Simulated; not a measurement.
`[OH][GaH][CH]=S` → C• + Ga• + 3 H• + O• + S•  (atomization)

Program: an electronic-structure code. Geometries: PBE0-D4/def2-TZVP. ΔE: electronic, gas phase. CCSD(T)/CBS is the MP2 limit (def2-TZVPP, def2-QZVPP) plus CCSD(T) − MP2 in def2-TZVPP, frozen cores. This one scheme is used for every species, atoms too. Functionals use def2-TZVPP. B3LYP here is the variant with VWN-RPA as its local correlation; programs differ in this. HSE06 is defined as in plane-wave codes. No spin–orbit coupling; open shells (•) take unrestricted orbitals. Spin–orbit coupling would lower the free atoms: a little for C, O, S; clearly for Ga. For Ga outer-core shells are correlated without core-valence functions, so the limit isn't a true one: a few kJ/mol of doubt a bond, and 10 to 20 or more in all where bonds break to atoms. Scalar relativity is left out up to krypton. One conformer a species, not always the lowest.

| level | ΔE (kJ/mol) | difference from CCSD(T)/CBS |
| --- | --- | --- |
| LDA (SPW92) | 2667.0 | 375.3 |
| PBE-D4 | 2331.8 | 40.1 |
| revPBE-D4 | 2260.1 | -31.6 |
| BLYP-D4 | 2266.8 | -24.9 |
| r2SCAN-D4 | 2286.6 | -5.1 |
| B97M-V | 2284.8 | -6.9 |
| PBE0-D4 | 2262.1 | -29.6 |
| B3LYP-D4 | 2251.4 | -40.3 |
| r2SCANh-D4 | 2260.2 | -31.5 |
| r2SCAN0-D4 | 2222.6 | -69.1 |
| HSE06-D4 | 2264.4 | -27.3 |
| BHLYP-D4 | 2155.0 | -136.7 |
| CAM-B3LYP-D4 | 2262.7 | -29.0 |
| ωB97X-V | 2280.6 | -11.1 |
| ωB97M-V | 2276.8 | -14.9 |
| B2PLYP | 2244.8 | -46.9 |
| PBE-QIDH | 2256.0 | -35.7 |
| PBE | 2316.9 | 25.2 |
| revPBE | 2220.0 | -71.7 |
| BLYP | 2234.4 | -57.3 |
| r2SCAN | 2283.2 | -8.5 |
| PBE0 | 2249.4 | -42.3 |
| r2SCANh | 2256.4 | -35.3 |
| r2SCAN0 | 2218.4 | -73.3 |
| HSE06 | 2252.4 | -39.3 |
| BHLYP | 2133.9 | -157.8 |
| CAM-B3LYP | 2249.5 | -42.2 |
| LC-ωPBE | 2253.4 | -38.3 |
| HF/def2-SVP | 1512.3 | -779.4 |
| CCSD/def2-SVP | 2085.6 | -206.1 |
| HF/def2-TZVPP | 1514.9 | -776.8 |
| MP2/def2-TZVPP | 2291.0 | -0.7 |
| SCS-MP2/def2-TZVPP | 2261.1 | -30.6 |
| CCSD/def2-TZVPP | 2173.0 | -118.7 |
| HF/def2-QZVPP | 1518.5 | -773.2 |
| MP2/def2-QZVPP | 2329.0 | 37.3 |
| SCS-MP2/def2-QZVPP | 2305.2 | 13.5 |
| HF/CBS(def2) | 1519.1 | -772.6 |
| MP2/CBS(def2) | 2355.0 | 63.3 |
| CCSD/CBS(def2) | 2237.0 | -54.7 |
| CCSD(T)/CBS | 2291.7 | 0 |

Largest T1 diagnostic among the species: 0.016.

At CCSD(T), def2-SVP lies −167.7 kJ/mol from the extrapolated value and def2-TZVPP −64.0 kJ/mol: correlation converges slowly with the basis, and small sets miss more of it in the bonded molecule than in its fragments. From BLYP to BHLYP (50 % exact exchange), in def2-TZVPP and without D4, ΔE moves by −100.5 kJ/mol: exact exchange takes away binding that semilocal exchange gives to molecules.

For atomizations the MP2-based limit and the directly extrapolated one differ by several kJ/mol either way, and by 10 to 25 for some Ge, Se and Sn compounds, so smaller differences from it don't rank the levels.

Wall times of runs on species here (7 atoms): revPBE-D4/def2-TZVPP single point, 2.8 s; PBE0-D4/def2-TZVPP single point, 3.7 s; r2SCAN-D4/def2-TZVPP single point, 4.9 s; r2SCANh-D4/def2-TZVPP single point, 6 s; wB97M-V/def2-TZVPP single point, 13 s; PBE0-D4/def2-TZVP vibrational analysis, 87 s. They ran on 2 threads of Intel Xeon Platinum 8488C. The hosts were shared, and the program was a development build.
